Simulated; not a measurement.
Task: All-electron atom: Th82+ in [He] 2s2 2p4. All-electron calculation, Dirac Kohn-Sham, PBE, spin-unpolarised, spherical densities, finite nucleus; open shells fill j = l - 1/2 first; Fermi nuclear charge, rms radius 5.7848 fm. Program: a radial shooting solver on a logarithmic mesh with Libxc functionals. Some entries of the table are withheld. Estimate them.

orbital  occ.  eigenvalue (Ry)  <1/r> (bohr^-1)
1s1/2       2              (1)            118.0
2s1/2       2              (2)              (3)
2p1/2       2              (4)            30.29
2p3/2       2              (5)            22.78
3s1/2       0        -886.8418            12.29
3p1/2       0              (6)              (7)
3p3/2       0              (8)              (9)

Result: 
(1) 1s1/2 eigenvalue (Ry): -8751.611
(2) 2s1/2 eigenvalue (Ry): -2122.368
(3) 2s1/2 <1/r> (bohr^-1): 30.39
(4) 2p1/2 eigenvalue (Ry): -2085.531
(5) 2p3/2 eigenvalue (Ry): -1819.168
(6) 3p1/2 eigenvalue (Ry): -874.6117
(7) 3p1/2 <1/r> (bohr^-1): 12.22
(8) 3p3/2 eigenvalue (Ry): -798.5431
(9) 3p3/2 <1/r> (bohr^-1): 10.08

Timing: the calculation behind this took 0.04 s (wall time) on one thread (processor not recorded).
